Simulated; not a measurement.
Reactions of CH10AlBSi2, SMILES `C[SiH2][B]([AlH2])[SiH3]`.

Calculated with an electronic-structure code (gas phase, PBE0-D4/def2-TZVP geometries, no zero-point term in ΔE). CCSD(T)/CBS is the MP2 limit (def2-TZVPP, def2-QZVPP) plus CCSD(T) − MP2 in def2-TZVPP, frozen cores. This one scheme is used for every species, atoms too. DFT in def2-TZVPP. B3LYP here is the variant with VWN-RPA as its local correlation; programs differ in this. No spin–orbit coupling; open shells (•) take unrestricted orbitals. Spin–orbit coupling would lower the free atoms: a little for Al, B, C, Si. Bonds to Ge are less sure, by a few kJ/mol each and by 10 to 20 or more in all where they break to atoms, as the def2 sets lack core-valence functions. Scalar relativity is left out up to krypton. Each species was taken in one conformer, which may not be the lowest.

```tsv
reaction	CCSD(T)/CBS(def2) (kJ/mol)
`C[SiH2][B]([AlH2])[SiH3]` + SiH₄ → `[AlH2][B]([SiH3])[SiH3]` + `C[SiH3]`	-1
`C[SiH2][B]([AlH2])[SiH3]` → Al• + B• + C• + 10 H• + 2 Si•	4607
`C[SiH2][B]([AlH2])[SiH3]` + NH₃ → `C[SiH2][B](N)[AlH2]` + SiH₄	-126
`C[SiH2][B]([AlH2])[SiH3]` + `[BH2][GeH2][CH3]` → `[CH3][GeH2][BH][AlH2]` + `C[SiH2]B[SiH3]`	15
`C[SiH2][B]([AlH2])[SiH3]` + H–F → `F[B]([AlH2])[SiH3]` + `C[SiH3]`	?
`C[SiH2][B]([AlH2])[SiH3]` + `N=C=O` → `O=C=[N][AlH2]` + `C[SiH2]B[SiH3]`	?
`C[SiH2][B]([AlH2])[SiH3]` + CH₃OH → `CO[B]([AlH2])[SiH3]` + `C[SiH3]`	-122
`C[SiH2][B]([AlH2])[SiH3]` + `N=C(N)O` → `N=C(O)[NH][AlH2]` + `C[SiH2]B[SiH3]`	-110
```

Task: Fill in the missing values. (Best estimate.)

Result: Computed: `C[SiH2][B]([AlH2])[SiH3]` + H–F → `F[B]([AlH2])[SiH3]` + `C[SiH3]`: -103.8 kJ/mol; `C[SiH2][B]([AlH2])[SiH3]` + `N=C=O` → `O=C=[N][AlH2]` + `C[SiH2]B[SiH3]`: -148.8 kJ/mol.

Largest T1 diagnostic: 0.018, for Al•.

Wall-clock times of runs on species here (2 to 15 atoms): PBE0-D4/def2-TZVPP single point (17 runs), 0.15 to 5.5 s each on 2 to 4 threads; CCSD(T)/def2-TZVPP single point (17 runs), 0.25 s to 19 min each on 2 to 4 threads, plus one NVIDIA H100 GPU for one of the runs. They ran on various AMD EPYC, Arm Neoverse and Intel Xeon processors (where recorded). Some hosts and some GPUs were shared with other jobs. The program was a development build.
